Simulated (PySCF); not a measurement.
Question: Give a PBE0-D3(BJ)/def2-SVP geometry of ZnMe(iPr), `[CH3][Zn][CH](C)C`. (Singlet state.)

Answer: 
```
atom  x, y, z in Å
Zn1   -0.332    0.001    1.108
C2    -0.311    0.034    3.058
H3    -0.790    0.947    3.451
H4     0.718    0.005    3.451
H5    -0.850   -0.830    3.480
C6    -0.355   -0.030   -0.862
C7     0.313   -1.282   -1.427
C8     0.252    1.241   -1.453
H9    -1.425   -0.059   -1.146
H10   -0.165   -2.211   -1.075
H11    1.380   -1.341   -1.151
H12    0.275   -1.298   -2.533
H13    0.213    1.234   -2.559
H14   -0.270    2.153   -1.120
H15    1.315    1.358   -1.179
```

Orientation and origin are arbitrary. Atoms count from 1 in this order. The 2 C–Zn bonds span 1.950 Å (Zn1–C2) to 1.970 Å (Zn1–C6), a spread of 0.020 Å.

Bonds between heavy atoms (Å): Zn1–C2 1.950, Zn1–C6 1.970, C6–C7 1.527, C6–C8 1.528.

Computed with PBE0-D3(BJ)/def2-SVP geometry optimisation, gas phase in PySCF.

Point group: near Cs, missed by 0.11 Å at most; the miss may be what the optimiser left on a soft mode. Stationary, but not proved a minimum.

Cost: the PBE0-D3(BJ)/def2-SVP geometry optimisation behind this (15 atoms in its input) took 73 s (wall time) on one thread of Arm Neoverse V1, with a peak memory of 0.53 GiB. The host was shared with other jobs, which can slow a run.
